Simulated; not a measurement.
Reactions of `CC(F)(F)[SiH3]`.

Computed with an electronic-structure code on PBE0-D4/def2-TZVP structures; ΔE is electronic, products minus reactants. CCSD(T)/CBS is the MP2 limit (def2-TZVPP, def2-QZVPP) plus CCSD(T) − MP2 in def2-TZVPP, frozen cores. This one scheme is used for every species. Functionals use def2-TZVPP. Elements past krypton have def2 core potentials. For Br, In, Mg, Se outer-core shells are correlated without core-valence functions, which leaves a few kJ/mol of doubt a bond. Scalar relativity is left out up to krypton. One conformer a species, not always the lowest.

| reaction | r2SCAN-D4 (kJ/mol) | HF/CBS(def2) (kJ/mol) |
| --- | --- | --- |
| `CC(F)(F)[SiH3]` + `[OH][In]([F])[F]` → `[F][In]([F])[O][SiH3]` + `CC(F)F` | -124 | -167 |
| `CC(F)(F)[SiH3]` + HBr → `CC(F)([SiH3])Br` + H–F | 3 | 25 |
| `CC(F)(F)[SiH3]` + `[NH2][Mg][OH]` → `[NH2][Mg][O][SiH3]` + `CC(F)F` | -154 | -191 |
| `CC(F)(F)[SiH3]` + `[OH][In]([Cl])[Cl]` → `[SiH3][O][In]([Cl])[Cl]` + `CC(F)F` | -126 | -167 |
| `CC(F)(F)[SiH3]` → `CC(F)F` + `[SiH2]` | 223 | 173 |
| `CC(F)(F)[SiH3]` + `Cl[SiH2]N[SiH2]Cl` → `[SiH3]N([SiH2]Cl)[SiH2]Cl` + `CC(F)F` | -76 | -83 |
| `CC(F)(F)[SiH3]` → `F[C]F` + `C[SiH3]` | 237 | 186 |
| `CC(F)(F)[SiH3]` + `OC1[SiH2]S1` → `[SiH3]OC1[SiH2]S1` + `CC(F)F` | -110 | -135 |
| `CC(F)(F)[SiH3]` + CH₃SH → `CSC(C)(F)F` + SiH₄ | 2 | 12 |
| `CC(F)(F)[SiH3]` + `C[Se][SiH2]O` → `O[SiH2][Se][SiH3]` + `CC(C)(F)F` | -138 | -145 |

(1) Give the CCSD(T)/CBS values in the same order. (Best estimate.)

Largest T1 diagnostic: 0.018, for `[OH][In]([F])[F]`.

Answers

(1) The program gave: -132, -12, -159, -135, 201, -82, 226, -115, 6, -139 kJ/mol.

Wall times of runs on species here (2 to 13 atoms): PBE0-D4/def2-TZVPP single point (24 runs), 0.15 to 8 s each on 2 to 4 threads, plus one NVIDIA H100 GPU for one of the runs; PBE0-D4/def2-TZVP vibrational analysis (19 runs), 0.9 s to 5.2 min each on 2 to 4 threads. They ran on various AMD EPYC, Arm Neoverse and Intel Xeon processors (where recorded). Some hosts and some GPUs were shared with other jobs. The program was a development build.
